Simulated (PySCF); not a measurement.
Nuclear repulsion and electron count by hand

System: C2H2Cl (SMILES C=[C-]Cl), charge -1, singlet, geometry from GFN2-xTB. Level: WB97X/cc-pVDZ (PySCF). Sums are taken with unrounded values, so a last digit can differ.

Coordinates (Å):

```
atom         x         y         z
----  --------  --------  --------
C1    -0.11782   0.97244   0.00402
C2     1.20950   1.06784   0.01133
Cl3   -0.59701  -0.85896  -0.00717
H4     1.97686   0.28124   0.01154
H5     1.62225   2.07938   0.01828
```

Task: Work out the nuclear repulsion energy and the numbers of alpha and beta electrons.

Result: In atomic units each pair adds Z_i Z_j / r_ij, with r in bohr (1 bohr = 0.529177 Å).
| pair | r (Å) | r (bohr) | Z_i Z_j | term (Eh) |
|---|---|---|---|---|
| C1-C2 | 1.3308 | 2.5148 | 36 | 14.3154 |
| C1-Cl3 | 1.8931 | 3.5774 | 102 | 28.5122 |
| C1-H4 | 2.2058 | 4.1683 | 6 | 1.4394 |
| C1-H5 | 2.0624 | 3.8973 | 6 | 1.5395 |
| C2-Cl3 | 2.6413 | 4.9913 | 102 | 20.4356 |
| C2-H4 | 1.0989 | 2.0766 | 6 | 2.8893 |
| C2-H5 | 1.0925 | 2.0646 | 6 | 2.9061 |
| Cl3-H4 | 2.8152 | 5.3199 | 17 | 3.1955 |
| Cl3-H5 | 3.6823 | 6.9586 | 17 | 2.4430 |
| H4-H5 | 1.8328 | 3.4635 | 1 | 0.2887 |
The sum is 77.9649 Eh; PySCF gives 77.9649 Eh. The atomic numbers add up to 31, so at charge -1 there are 32 electrons; multiplicity 1 means 0 unpaired, so 16 alpha and 16 beta.
